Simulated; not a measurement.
## A basis-limit estimate, worked out

An elementary step of C3H16BNSi2, closed shell (C₃H₉B ([CH3][B]([CH3])[CH3]) + Si₂NH₇ ([SiH3][NH][SiH3]) → C₂H₁₂BNSi₂ ([CH3][B]([CH3])[N]([SiH3])[SiH3]) + CH₄; B–C, H–N broken or loosened, B–N, C–H formed or tightened). “Start” and “end” are the PBE0-D4/def2-TZVP structures reached by relaxing down either side of its saddle point, with the molecules still in contact.

Program: an electronic-structure code. Basis: def2-TZVPP and def2-QZVPP. Cores are frozen in the correlated methods.

Energies in eV:

| quantity | end | start |
| --- | --- | --- |
| Hartree–Fock, triple zeta (X = 3) | -21228.02683 | -21226.46466 |
| Hartree–Fock, quadruple zeta (X = 4) | -21228.80460 | -21227.23044 |
| MP2 correlation, X = 3 | -30.62483 | -31.28222 |
| MP2 correlation, X = 4 | -32.62381 | -33.28064 |
| CCSD(T) correlation, X = 3 | -34.49240 | -35.09970 |

Work out the step energy at the basis limit: extrapolate Hartree–Fock as E(X) = E∞ + A exp(−7.88 √X) and the MP2 correlation as E(X) = E∞ + B X^−2.97 (the exponents that Neese and Valeev fitted for def2-TZVPP and QZVPP), then add CCSD(T) − MP2 in triple zeta.

Each step is linear, so take the differences first (end − start): Hartree–Fock -1.56217 (X = 3) and -1.57416 (X = 4); MP2 correlation 0.65739 and 0.65683; CCSD(T) correlation 0.60730.
Two points give E∞ = E(4) + w [E(4) − E(3)], with w = 1/(exp(7.88 (2 − √3)) − 1) = 0.1377 for Hartree–Fock and w = 1/((4/3)^2.97 − 1) = 0.7407 for the correlation.
Hartree–Fock: -1.57416 + 0.1377 × (-0.01199) = -1.5758 eV.
MP2 correlation: 0.65683 + 0.7407 × (-0.00056) = 0.6564 eV.
CCSD(T) − MP2: 0.60730 − 0.65739 = -0.0501 eV.
Sum: -1.5758 + 0.6564 + (-0.0501) = -0.9695 eV, or -22.36 kcal/mol. Plain CCSD(T) in triple zeta gives -0.9549 eV, so the larger basis shifts the result by -0.0146 eV.

T1 diagnostic: at most 0.011.

The step is the kind of exchange with an N–H group that builds nitride films in atomic layer and chemical vapour deposition. Here a small cluster stands in for the surface site.

Labels in which every atom is bracketed show which atoms are joined, not bond orders.

For scale, one of the runs: CCSD(T)/def2-TZVPP, 463 basis functions, launched by `dft run in.yaml --threads 4 --pin off --events-out ev --progress --plain --max-ram 66560MiB --backend cuda --devices 0, --max-vram 37GiB`. Time: 29 s of wall clock on 4 CPU threads of an AMD EPYC 7R13 and a share of one NVIDIA H100; the host was shared. Peak host memory: 1.2 GiB.
